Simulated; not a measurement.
Values are calculated unless marked as measured or tabulated.
Species: Og. Configuration: [Rn] 5f14 6d10 7s2 7p6 (a chosen configuration; the ground configuration is not known).

Code: a radial shooting solver on a logarithmic mesh with Libxc functionals. Model: Dirac Kohn-Sham, PBE, spin-unpolarised, spherical densities, point nucleus.

Energy parts (hartree):
total: -55198.5181
kinetic: 88813.0625
electron-nucleus: -162344.8631
Hartree: 19126.5764
exchange-correlation: -793.2938

Orbitals (lengths in bohr, moments of r in powers of bohr):
| orbital | occ. | eigenvalue (hartree) | <r> | <r^2> | <r^4> |
|---|---|---|---|---|---|
| 1s1/2 | 2 | -8263.611 | 0.008649 | 0.0001120 | 4.169e-08 |
| 2s1/2 | 2 | -1728.955 | 0.03558 | 0.001580 | 4.788e-06 |
| 2p1/2 | 2 | -1674.087 | 0.02723 | 0.0009979 | 2.450e-06 |
| 2p3/2 | 4 | -1124.282 | 0.04196 | 0.002156 | 9.235e-06 |
| 3s1/2 | 2 | -468.8067 | 0.09574 | 0.01069 | 0.0001777 |
| 3p1/2 | 2 | -445.3429 | 0.08837 | 0.009312 | 0.0001432 |
| 3p3/2 | 4 | -310.8743 | 0.1147 | 0.01537 | 0.0003713 |
| 3d3/2 | 4 | -280.2917 | 0.09744 | 0.01117 | 0.0002204 |
| 3d5/2 | 6 | -259.3851 | 0.1042 | 0.01266 | 0.0002757 |
| 4s1/2 | 2 | -137.9749 | 0.2060 | 0.04823 | 0.003338 |
| 4p1/2 | 2 | -126.9985 | 0.2019 | 0.04677 | 0.003215 |
| 4p3/2 | 4 | -87.98225 | 0.2493 | 0.07071 | 0.007214 |
| 4d3/2 | 4 | -72.91478 | 0.2401 | 0.06645 | 0.006692 |
| 4d5/2 | 6 | -67.12366 | 0.2519 | 0.07294 | 0.008013 |
| 4f5/2 | 6 | -47.44203 | 0.2307 | 0.06129 | 0.006274 |
| 4f7/2 | 8 | -45.70918 | 0.2362 | 0.06409 | 0.006818 |
| 5s1/2 | 2 | -38.16814 | 0.4044 | 0.1833 | 0.04655 |
| 5p1/2 | 2 | -33.27158 | 0.4103 | 0.1896 | 0.05046 |
| 5p3/2 | 4 | -21.66096 | 0.5001 | 0.2807 | 0.1102 |
| 5d3/2 | 4 | -15.13321 | 0.5224 | 0.3090 | 0.1382 |
| 5d5/2 | 6 | -13.58856 | 0.5470 | 0.3386 | 0.1659 |
| 6s1/2 | 2 | -8.18281 | 0.7990 | 0.7105 | 0.6972 |
| 6p1/2 | 2 | -6.31368 | 0.8432 | 0.7937 | 0.8840 |
| 5f5/2 | 6 | -5.75337 | 0.6066 | 0.4242 | 0.2859 |
| 5f7/2 | 8 | -5.39442 | 0.6207 | 0.4441 | 0.3137 |
| 6p3/2 | 4 | -3.53783 | 1.056 | 1.246 | 2.198 |
| 6d3/2 | 4 | -1.43156 | 1.264 | 1.807 | 4.990 |
| 6d5/2 | 6 | -1.17722 | 1.345 | 2.052 | 6.514 |
| 7s1/2 | 2 | -1.02112 | 1.788 | 3.574 | 18.64 |
| 7p1/2 | 2 | -0.54145 | 2.084 | 4.912 | 37.31 |
| 7p3/2 | 4 | -0.20079 | 2.984 | 10.21 | 173.1 |

The highest occupied level is 7p3/2 at -5.464 eV. The density falls to 0.001 e/bohr^3 at r = 4.87 bohr. Summed over all electrons, <r^2> = 98.87 bohr^2, which gives a Langevin (diamagnetic) susceptibility term of -78.3 x 10^-6 cm^3/mol.

Run on one thread of a shared host, so times are rough (Arm Neoverse N1): 0.32 s of CPU time, 0.32 s wall, 15 iterations on 2728 mesh points.
